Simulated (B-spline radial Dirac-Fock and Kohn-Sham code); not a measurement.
Core and valence levels of Es³⁹⁺

System: Es³⁹⁺, configuration [Kr] 4d10 4f14; nuclear rms radius 5.8505 fm (A = 252).

Input file task.json (cfg lists n, l and occupation; rrms is the nuclear radius in fm):

```json
{"items": [{
  "Z": 99,
  "q": 39,
  "cfg": [[1, 0, 2], [2, 0, 2], [2, 1, 6], [3, 0, 2], [3, 1, 6], [3, 2, 10], [4, 0, 2], [4, 1, 6], [4, 2, 10], [4, 3, 14]],
  "A": 252,
  "rrms": 5.8505,
  "do": ["binding"]
}]}
```

Command: `python xray_run.py task.json out`

The computed values come from an atomic code on a B-spline grid: Dirac-Fock ΔSCF + Breit + QED. Correlation energy is missing from these numbers. Energies are counted from the vacuum level.

All terms are in eV, carry their sign (relaxation lowers the binding energy) and add up to the binding energy; ⟨r⟩ is the mean radius of the orbital in the initial state.

```
subshell  −ε (Koopmans)  relaxation    Gaunt  retardation  self-energy  vacuum polarisation  binding energy  ⟨r⟩ (bohr)
      1s       140852.5      -91.05  -687.69        66.71      -463.60               129.71        139806.6       0.012
      2s        28362.7      -47.30   -87.75         7.05       -80.12                21.91         28176.5       0.050
   2p1/2        27448.8      -53.48  -146.74        13.05       -10.35                 3.42         27254.7       0.040
   2p3/2        21887.8      -46.04   -89.23        22.17        -7.62                -0.58         21766.5       0.051
      3s         8383.3      -20.71   -18.80         1.64       -19.01                 5.24          8331.6       0.131
   3p1/2         7966.5      -22.36   -30.66         2.25        -3.06                 0.93          7913.6       0.123
   3p3/2         6643.0      -18.59   -18.35         4.75        -2.20                -0.17          6608.5       0.142
   3d3/2         6001.1      -22.17   -14.22         1.53         0.97                -0.19          5967.0       0.122
   3d5/2         5745.9      -20.95   -10.33         1.66         0.34                -0.18          5716.4       0.128
      4s         3184.0       -4.51    -5.32         0.52        -5.39                 1.49          3170.7       0.281
   4p1/2         2990.4       -4.76    -8.33         0.65        -0.85                 0.27          2977.4       0.278
   4p3/2         2618.6       -3.44    -4.79         1.33        -0.62                -0.05          2611.1       0.312
   4d3/2         2314.2       -3.86    -3.29         0.36         0.23                -0.05          2307.6       0.305
   4d5/2         2246.2       -3.46    -2.30         0.41         0.07                -0.05          2240.9       0.314
   4f5/2         1849.0       -4.38    -1.04         0.06         0.22                -0.03          1843.8       0.294
   4f7/2         1830.0       -4.15    -0.56         0.07         0.15                -0.03          1825.5       0.298
```

For the deepest level, K (1s), the Breit terms make up -0.444 % of the binding energy, QED -0.239 % and orbital relaxation -0.065 %.

Spin-orbit splittings: 2p 5488.3 eV, 3p 1305.2 eV, 3d 250.6 eV, 4p 366.3 eV, 4d 66.75 eV, 4f 18.34 eV.

Going to the tabulated ground configuration of the next ion removes an electron from N7 (4f7/2), computed at 1825.5 eV. NIST lists 1690 ± 80 eV as the ionisation energy of this species (theoretical), -135.47 eV from the computed value.
